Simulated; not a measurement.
Relaxation of FH5OSi2 (drawn as F[SiH2]O[SiH3]; pre-relaxed with PBE0/def2-TZVP). Method: frozen-core MP2/def2-TZVP, restricted.

Input:
```yaml
crystal:
  periodic: [false, false, false]
  atoms:
    - { symbol: Si, position_ang: [1.538041, 0.090723, -0.28817] }
    - { symbol: O, position_ang: [0.109773, -0.121183, 0.437271] }
    - { symbol: Si, position_ang: [-1.529169, -0.07706, 0.385006] }
    - { symbol: F, position_ang: [1.745055, -1.031974, -1.40092] }
    - { symbol: H, position_ang: [1.580176, 1.398864, -0.978487] }
    - { symbol: H, position_ang: [2.607697, -0.071137, 0.715903] }
    - { symbol: H, position_ang: [-1.977885, 0.965736, -0.57373] }
    - { symbol: H, position_ang: [-2.048109, -1.399617, -0.040657] }
    - { symbol: H, position_ang: [-2.025679, 0.245549, 1.743885] }
basis:
  gaussian: { orbitals: def2-TZVP }
correlation:
  method: mp2
scf:
  omitted_lower_state_checks: [cluster_reference, increment]
magnetization:
  spin_polarized: false
relax:
  f_tol: 0.004
  max_steps: 150
  escape_saddle: false
```

Output:

```
[...]
reference -20554.11907907 eV, -755.3499440734 hartree; 13, 13 occupied and 141, 141 virtual orbitals, 1205 factors
densities: 0.60 GiB planned
second order -19.40616129 eV of doubles, -0.00000000 eV of singles
the calculation of the forces begins
relax step   2: F+E_penalty+E_count = -20573.52524036 eV  Δ(F+E_penalty+E_count) = -4.235e-3 eV  max|allowed force component| = 1.591e-1 eV/Å  Δτ_max = 0.0080 Å  (56 SCF iters, accepted)
these checks for a lower state are left out or cut short: starts, cluster_reference, orbital_swaps, neighbouring_geometries, increment
integrals: 0.20 GiB planned
1205 factors; integrals over basis functions are off by at most 3.0e-4 eV
mean field: 0.60 GiB planned
mean field evaluation 32: about -20553.6610 eV, gradient 1.1e-2 eV
mean field -20554.11442826 eV, -755.3497731595 hartree, gradient 1.4e-6 eV, S^2 0.000000; 0 other end points of the search recorded, 0 dependent functions left out
12 core orbitals not correlated
reference -20554.11442826 eV, -755.3497731595 hartree; 13, 13 occupied and 141, 141 virtual orbitals, 1205 factors
densities: 0.60 GiB planned
second order -19.41149121 eV of doubles, -0.00000000 eV of singles
the calculation of the forces begins
relax step   3: F+E_penalty+E_count = -20573.52591947 eV  Δ(F+E_penalty+E_count) = -6.791e-4 eV  max|allowed force component| = 2.844e-2 eV/Å  Δτ_max = 0.0032 Å  (56 SCF iters, accepted)
these checks for a lower state are left out or cut short: starts, cluster_reference, orbital_swaps, neighbouring_geometries, increment
integrals: 0.20 GiB planned
1205 factors; integrals over basis functions are off by at most 3.0e-4 eV
mean field: 0.60 GiB planned
mean field -20554.11236725 eV, -755.3496974186 hartree, gradient 1.4e-6 eV, S^2 0.000000; 0 other end points of the search recorded, 0 dependent functions left out
12 core orbitals not correlated
reference -20554.11236725 eV, -755.3496974186 hartree; 13, 13 occupied and 141, 141 virtual orbitals, 1205 factors
densities: 0.60 GiB planned
second order -19.41378918 eV of doubles, -0.00000000 eV of singles
the calculation of the forces begins
relax step   4: F+E_penalty+E_count = -20573.52615643 eV  Δ(F+E_penalty+E_count) = -2.370e-4 eV  max|allowed force component| = 1.548e-2 eV/Å  Δτ_max = 0.0121 Å  (56 SCF iters, accepted)
these checks for a lower state are left out or cut short: starts, cluster_reference, orbital_swaps, neighbouring_geometries, increment
integrals: 0.20 GiB planned
1205 factors; integrals over basis functions are off by at most 3.0e-4 eV
mean field: 0.60 GiB planned
mean field evaluation 64: about -20554.1093 eV, gradient 2.4e-6 eV
mean field -20554.10933605 eV, -755.3495860240 hartree, gradient 1.5e-6 eV, S^2 0.000000; 0 other end points of the search recorded, 0 dependent functions left out
12 core orbitals not correlated
reference -20554.10933605 eV, -755.3495860240 hartree; 13, 13 occupied and 141, 141 virtual orbitals, 1205 factors
densities: 0.60 GiB planned
second order -19.41702487 eV of doubles, -0.00000000 eV of singles
the calculation of the forces begins
relax step   5: F+E_penalty+E_count = -20573.52636092 eV  Δ(F+E_penalty+E_count) = -2.045e-4 eV  max|allowed force component| = 7.833e-3 eV/Å  Δτ_max = 0.0175 Å  (56 SCF iters, accepted)
these checks for a lower state are left out or cut short: starts, cluster_reference, orbital_swaps, neighbouring_geometries, increment
integrals: 0.20 GiB planned
1205 factors; integrals over basis functions are off by at most 3.0e-4 eV
mean field: 0.60 GiB planned
mean field -20554.10692860 eV, -755.3494975520 hartree, gradient 1.5e-6 eV, S^2 0.000000; 0 other end points of the search recorded, 0 dependent functions left out
12 core orbitals not correlated
reference -20554.10692860 eV, -755.3494975520 hartree; 13, 13 occupied and 141, 141 virtual orbitals, 1205 factors
densities: 0.60 GiB planned
second order -19.41945650 eV of doubles, -0.00000000 eV of singles
the calculation of the forces begins
relax step   6: F+E_penalty+E_count = -20573.52638510 eV  Δ(F+E_penalty+E_count) = -2.418e-5 eV  max|allowed force component| = 5.395e-3 eV/Å  Δτ_max = 0.0166 Å  (56 SCF iters, accepted)
these checks for a lower state are left out or cut short: starts, cluster_reference, orbital_swaps, neighbouring_geometries, increment
integrals: 0.20 GiB planned
1205 factors; integrals over basis functions are off by at most 3.0e-4 eV
mean field: 0.60 GiB planned
mean field -20554.10691085 eV, -755.3494968995 hartree, gradient 1.5e-6 eV, S^2 0.000000; 0 other end points of the search recorded, 0 dependent functions left out
12 core orbitals not correlated
reference -20554.10691085 eV, -755.3494968995 hartree; 13, 13 occupied and 141, 141 virtual orbitals, 1205 factors
densities: 0.60 GiB planned
second order -19.41944253 eV of doubles, -0.00000000 eV of singles
the calculation of the forces begins
relax step   7: F+E_penalty+E_count = -20573.52635337 eV  Δ(F+E_penalty+E_count) = +3.172e-5 eV  max|allowed force component| = 8.762e-3 eV/Å  Δτ_max = 0.0048 Å  (56 SCF iters, rejected (line search))
these checks for a lower state are left out or cut short: starts, cluster_reference, orbital_swaps, neighbouring_geometries, increment
integrals: 0.20 GiB planned
1205 factors; integrals over basis functions are off by at most 3.0e-4 eV
mean field: 0.60 GiB planned
mean field evaluation 96: about -20553.6414 eV, gradient 2.6e0 eV
mean field -20554.10740131 eV, -755.3495149238 hartree, gradient 1.5e-6 eV, S^2 0.000000; 0 other end points of the search recorded, 0 dependent functions left out
12 core orbitals not correlated
reference -20554.10740131 eV, -755.3495149238 hartree; 13, 13 occupied and 141, 141 virtual orbitals, 1205 factors
densities: 0.60 GiB planned
second order -19.41900576 eV of doubles, -0.00000000 eV of singles
the calculation of the forces begins
relax step   8: F+E_penalty+E_count = -20573.52640707 eV  Δ(F+E_penalty+E_count) = -2.197e-5 eV  max|allowed force component| = 1.429e-3 eV/Å  Δτ_max = 0.0024 Å  (55 SCF iters, accepted)
these checks for a lower state are left out or cut short: cluster_reference, increment
integrals: 0.20 GiB planned
1205 factors; integrals over basis functions are off by at most 3.0e-4 eV
mean field: 0.60 GiB planned
mean field evaluation 128: about -20554.1074 eV, gradient 4.4e-2 eV
mean field -20554.10740131 eV, -755.3495149238 hartree, gradient 1.5e-6 eV, S^2 0.000000; 1 other end points of the search recorded, 0 dependent functions left out
12 core orbitals not correlated
reference -20554.10740131 eV, -755.3495149238 hartree; 13, 13 occupied and 141, 141 virtual orbitals, 1205 factors
densities: 0.60 GiB planned
second order -19.41900576 eV of doubles, -0.00000000 eV of singles
the calculation of the forces begins
Total energy: -20573.52640707 eV, -756.0631502229 hartree
Atom 0 at     1.534262     0.090452    -0.282905 Å, force     0.001254     0.001224     0.001058 eV/Å
Atom 1 at     0.119282    -0.130390     0.481581 Å, force     0.000901    -0.000959    -0.001075 eV/Å
Atom 2 at    -1.525492    -0.078241     0.387013 Å, force     0.000138     0.001110     0.000983 eV/Å
Atom 3 at     1.720888    -1.026489    -1.409903 Å, force    -0.000753     0.001216     0.001265 eV/Å
Atom 4 at     1.554276     1.395636    -0.961976 Å, force    -0.000605    -0.000337    -0.000930 eV/Å
Atom 5 at     2.622861    -0.067644     0.688322 Å, force    -0.001009    -0.001429    -0.000029 eV/Å
Atom 6 at    -1.938710     0.955614    -0.584531 Å, force    -0.000807    -0.000728    -0.000942 eV/Å
Atom 7 at    -2.037546    -1.393271    -0.041039 Å, force    -0.000041    -0.000001    -0.000562 eV/Å
Atom 8 at    -2.049920     0.254235     1.723537 Å, force     0.000922    -0.000096     0.000234 eV/Å
Dipole moment:    -0.107858     0.192026     0.127979 e Å
Checks for a lower state left out: cluster_reference, increment
```

Vibrations at the relaxed geometry, end of the output:

```
Atom 1 at     0.119282    -0.130390     0.481581 Å, force     0.000900    -0.000959    -0.001075 eV/Å
Atom 2 at    -1.525492    -0.078241     0.387013 Å, force     0.000137     0.001110     0.000984 eV/Å
Atom 3 at     1.720888    -1.026489    -1.409903 Å, force    -0.000753     0.001214     0.001264 eV/Å
Atom 4 at     1.554276     1.395636    -0.961976 Å, force    -0.000605    -0.000336    -0.000930 eV/Å
Atom 5 at     2.622861    -0.067644     0.688322 Å, force    -0.001009    -0.001429    -0.000029 eV/Å
Atom 6 at    -1.938710     0.955614    -0.584531 Å, force    -0.000807    -0.000727    -0.000942 eV/Å
Atom 7 at    -2.037546    -1.393271    -0.041039 Å, force    -0.000041    -0.000001    -0.000562 eV/Å
Atom 8 at    -2.049920     0.254235     1.723537 Å, force     0.000922    -0.000096     0.000233 eV/Å
Dipole moment:    -0.107858     0.192026     0.127979 e Å
Vibrations: 38.24 45.76 90.31 322.75 603.75 709.53 744.62 753.30 773.54 886.37 962.23 988.32 992.74 1004.60 1030.52 1144.92 2295.84 2312.52 2317.60 2326.75 2349.23 cm⁻¹, zero-point energy 1.406814 eV
Checks for a lower state left out: cluster_reference, increment
```

Outcome: the intended bonds are there; minimum. Bonds are judged by distance (1.2 times the sum of covalent radii, 1.32 for bridging hydrogen, 1.5 where pieces are held stiffly; atoms across a flat four-ring of two O, N, S or halogen bridges, and doubly bridged s-block atoms, are not joined).
